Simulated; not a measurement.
The numbers below are computed, except where a source is named.
Problem. These are the eigenvalues of the occupied orbitals of an atom or ion with whole-number occupations (eV). Code: a radial shooting solver on a logarithmic mesh with Libxc functionals. Model: scalar-relativistic Kohn-Sham, PBE, spin-polarised, spherical densities, finite nucleus; Fermi nuclear charge, rms radius of each element as measured or else 0.836 A^(1/3) + 0.57 fm.

1s up: -106610.7
1s down: -106610.6
2s up: -21626.98
2s down: -21622.59
2p up: -18624.58
2p down: -18620.86
3s up: -7156.516
3s down: -7154.301
3p up: -6307.329
3p down: -6304.841
3d up: -5540.384
3d down: -5536.650
4s up: -3296.756
4s down: -3285.358
4p up: -2985.149
4p down: -2973.958
4d up: -2681.127

Which element is it, and in what charge state? The configuration may be excited. Open shells, if any, are filled with parallel spins first.

Solution. Z = 88, radium, charge +49: Ra49+ in [Kr] 4d3. The list shows which subshells hold electrons but not how many an open one holds; the 1s level, -3917.9 hartree, gives Z - s = 88.5 by -(Z - s)^2/2, which with screening and relativity narrows Z to a few neighbours, and the depths of the outer levels then fix element, charge and occupations together.

Timing: the calculation behind this needed 0.19 s on one thread (processor not recorded).
